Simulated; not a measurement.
Species: As5+. Configuration: [Ar] 3d10. Method: scalar-relativistic Kohn-Sham, OLYP, spin-polarised, spherical densities, finite nucleus; Fermi nuclear charge, rms radius 4.0968 fm; computed with a radial shooting solver on a logarithmic mesh with Libxc functionals.

Radial electron density D(r) = 4 pi r^2 rho(r):

```
   r/bohr * D(r) (the largest magnitude, 47.6, reaches the edge; | marks zero)
 0.002562 | *
 0.002911 |  *
 0.003309 |   *
 0.003761 |    *
 0.004274 |     *
 0.004858 |      *
 0.005566 |        *
 0.006326 |          *
  0.00719 |            *
 0.008171 |              *
 0.009287 |                 *
  0.01056 |                    *
  0.01209 |                        *
  0.01374 |                            *
  0.01562 |                                *
  0.01775 |                                    *
  0.02018 |                                       *
  0.02293 |                                          *
  0.02607 |                                             *
  0.02986 |                                              *
  0.03394 |                                              *
  0.03858 |                                             *
  0.04384 |                                           *
  0.04983 |                                        *
  0.05664 |                                      *
  0.06489 |                                     *
  0.07375 |                                      *
  0.08382 |                                        *
  0.09526 |                                            *
   0.1083 |                                                *
   0.1231 |                                                    *
    0.141 |                                                      *
   0.1602 |                                                     *
   0.1821 |                                                 *
    0.207 |                                          *
   0.2352 |                                   *
   0.2674 |                              *
   0.3063 |                            *
   0.3482 |                            *
   0.3957 |                               *
   0.4497 |                                  *
   0.5111 |                                   *
   0.5809 |                                *
   0.6603 |                           *
   0.7564 |                     *
   0.8597 |              *
   0.9771 |         *
    1.111 |     *
    1.262 |  *
    1.435 | *
    1.644 |*
    1.868 *
    2.123 *
    2.413 *
    2.743 *
    3.117 *
    3.571 *
```

D(r) has 3 maxima, at r = 0.0318, 0.143, 0.495 bohr, and minima at 0.0670, 0.311 bohr, inside which lie 2.08, 11.00 electrons.

Run time: the calculation behind this took 0.13 s (wall time) on one thread (processor not recorded).
